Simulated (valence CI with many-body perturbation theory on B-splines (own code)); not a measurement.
**Es XXXVI: key properties**

Level of theory: relativistic CI+MBPT: four valence electrons over a frozen Dirac-Fock core [Kr] 4d10 4f14, radial functions for each j: 9 s, 9 p, 8 d, 6 f, 3 g, 1 h, with the one-electron correlation potential Σ1, the two-electron term Σ2, the three-electron term Σ3, Breit, model QED; selected CI, second order for the rest, scaled by the run's own slope (own B-spline code, finite nucleus).

No measured spectrum was set against this ion. As an estimate, large intervals hold to a few tenths of a per cent, small ones and those within an open d or f shell to about a per cent. The list stops below the first excitations out of the core.

Levels are named by their leading jj configuration (3d3/2^4 stands for four electrons in 3d with j = 3/2), which in mixed levels can hold well under half, so a name can repeat and another be missing.

Rates and lifetimes use the calculated energies. Strong lines usually hold to 10 to 20 %, long lifetimes can be off by a factor of two.

(1) What is the ground level?

(2) Where does the other parity begin?

(3) Name the longest-lived excited levels whose lifetime is computed, and their main decay.

(4) Among levels below 1921400 cm⁻¹, which E1 lines absorb most strongly from the ground level?

(5) What is the ionisation energy?

## Answers

(1) (5s^2 5p1/2^2) J=0, composition 69 % 5s2 5p2 3P + 31 % 5s2 5p2 1S.

(2) At (5s 5p1/2^2 5p3/2) J=2, 1564300 cm⁻¹.

(3) (5s^2 5p1/2 5p3/2) J=2 at 930130 cm⁻¹ lives 691 ns, mostly by E2 to (5s^2 5p1/2^2) J=0; (5s^2 5p1/2 5p3/2) J=1 at 906340 cm⁻¹ lives 118 ns, mostly by M1 to (5s^2 5p1/2^2) J=0.

(4) to (5s 5p1/2^2 5p3/2) J=1 at 6.086 nm, f = 1.08.

(5) 1323.3 eV; NIST lists 1310 ± 70 eV (theoretical).

Cost: the run behind this took 96 s of wall time on one thread of Arm Neoverse V1. The host was shared, so the time is rough.
